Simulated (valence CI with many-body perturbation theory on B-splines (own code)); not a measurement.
## Bh101+: what the settings do

Computed by configuration interaction combined with many-body perturbation theory (CI+MBPT): four valence electrons over a frozen Dirac-Fock core [He], a basis of 6 s, 6 p, 5 d, 3 f, 1 g functions for each j, with the one-electron correlation potential Σ1, the two-electron term Σ2, the three-electron term Σ3, Breit, model QED; selected CI, second order for the rest, scaled by the run's own slope (own B-spline code, finite nucleus).

The last digits are not significant, and no measured levels were compared; by estimate large intervals hold to a few tenths of a per cent, small ones and those within an open d or f shell to about a per cent.

The reference run has the lowest level (2s^2 2p1/2^2) J=0 and an ionisation energy of 46103.3 eV. Its largest variational space holds 7308 state functions.

Levels are named by their leading jj configuration (3d3/2^4 stands for four electrons in 3d with j = 3/2), which in mixed levels can hold well under half, so a name can repeat and another be missing. Letters in brackets count levels of one name in rising energy.

Changed runs:
A. correlating orbitals by l 3 3 3 2 1 → 4 4 3 0 0
B. highest l in the core sums 6 → 5
C. Breit term on → off; QED terms on → off; three-electron term on → off
D. box radius (bohr) 0.57224 → 0.37 (bad on purpose)

Excitation energies of the reference run in eV, and shifts in cm⁻¹:

```
                     Level  Reference      A        B         C       D
    (2s^2 2p1/2 2p3/2) J=1       8703   -781     +1.7   +956055     -99
    (2s^2 2p1/2 2p3/2) J=2       8714    +62     +1.7  +1164797    -115
    (2s 2p1/2^2 2p3/2) J=2       9253   -825     -2.4  +1013830     +24
    (2s 2p1/2^2 2p3/2) J=1       9406   +456     -2.4   +898169     +45
        (2s^2 2p3/2^2) J=2      17519   -568     +3.3  +1890823    -179
        (2s^2 2p3/2^2) J=0      17630    +77     +3.3  +1654844    -140
(2s 2p1/2 2p3/2^2) J=2 [a]      17931  -1500     -0.8  +1871479     -65
    (2s 2p1/2 2p3/2^2) J=3      17971   -568     -0.7  +2239169     -90
    (2s 2p1/2 2p3/2^2) J=0      18113   +175     -0.8  +1655054    -6.5
(2s 2p1/2 2p3/2^2) J=2 [b]      18147   +918     -0.8  +2016879     -64
(2s 2p1/2 2p3/2^2) J=1 [a]      18149   -7.8     -0.8  +1835527     -48
(2s 2p1/2 2p3/2^2) J=1 [b]      18155   +195     -0.8  +1841031     -16
    Ionisation energy (eV)    46103.3   -0.3  +0.0008    +186.2  -0.016
```

Cost: 5 timed runs behind this took 3.5 to 4.3 s of wall time each (median 3.8 s), on one thread of Intel Xeon 6975P-C (Granite Rapids). The hosts were shared, so the times are rough.
